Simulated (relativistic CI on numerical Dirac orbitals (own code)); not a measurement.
## Slater and spin-orbit integrals, Bk LXXIV

Computed by Dirac-Coulomb-Breit CI, KLI orbitals optimised for each configuration, model QED (radiative potential, 1s self-energy scaled to tabulated hydrogen-like ionisation energies), unscaled Slater integrals (own radial code, finite nucleus).

Slater integrals F^k, G^k are unscaled and averaged over j, outside the closed core [Ne]; ζ comes from projecting the Hamiltonian with its Breit term on Σ l·s of the shell.

- 3s²3p⁶3d⁶: F^2(3d,3d) = 835420, F^4(3d,3d) = 539610, ζ(3d) = 816530 cm⁻¹; <r>(3d) = 0.1222, <r^2>(3d) = 0.01729 (bohr units).
- 3s²3p⁵3d⁷: ζ(3p) = 6.7953e+06, F^2(3d,3d) = 834690, F^4(3d,3d) = 539110, F^2(3p,3d) = 727380, G^1(3p,3d) = 774570, G^3(3p,3d) = 515330, ζ(3d) = 812250 cm⁻¹; <r>(3p) = 0.1339, <r^2>(3p) = 0.02095, <r>(3d) = 0.1223, <r^2>(3d) = 0.01732 (bohr units).
- 3s²3p⁴3d⁸: F^2(3p,3p) = 714690, ζ(3p) = 6.7944e+06, F^2(3d,3d) = 833940, F^4(3d,3d) = 538600, F^2(3p,3d) = 727050, G^1(3p,3d) = 774630, G^3(3p,3d) = 515250, ζ(3d) = 807990 cm⁻¹; <r>(3p) = 0.134, <r^2>(3p) = 0.02097, <r>(3d) = 0.1224, <r^2>(3d) = 0.01735 (bohr units).

Task: Give the Racah parameters of the d shell in 3s²3p⁶3d⁶.

Result: B = F²/49 − 5F⁴/441 = 10931 cm⁻¹ and C = 35F⁴/441 = 42826 cm⁻¹.

Averages of the first 10 configurations, taken without configuration mixing, which lowers the lowest level and can move excited configurations by several eV; other configurations of the list can lie among them:

| Configuration | Parity | States | Average energy above the lowest level (eV) |
| --- | --- | --- | --- |
| 3s²3p⁶3d⁶ | even | 210 | 418.6 |
| 3s²3p⁵3d⁷ | odd | 720 | 1487.1 |
| 3s²3p⁴3d⁸ | even | 675 | 2567.3 |
| 3s3p⁶3d⁷ | even | 240 | 2696.3 |
| 3p⁶3d⁸ | even | 45 | 4990.0 |
| 3s3p⁵3d⁸ | odd | 540 | 3762.3 |
| 3s²3p⁶3d⁵4s | even | 504 | 3827.2 |
| 3s²3p⁶3d⁵4p | odd | 1512 | 4290.4 |
| 3s²3p⁴3d⁷4s | even | 3600 | 5950.1 |
| 3s²3p⁶3d⁵4d | even | 2520 | 4707.1 |

The calculation behind this took 1.8 s on one thread (processor not recorded).
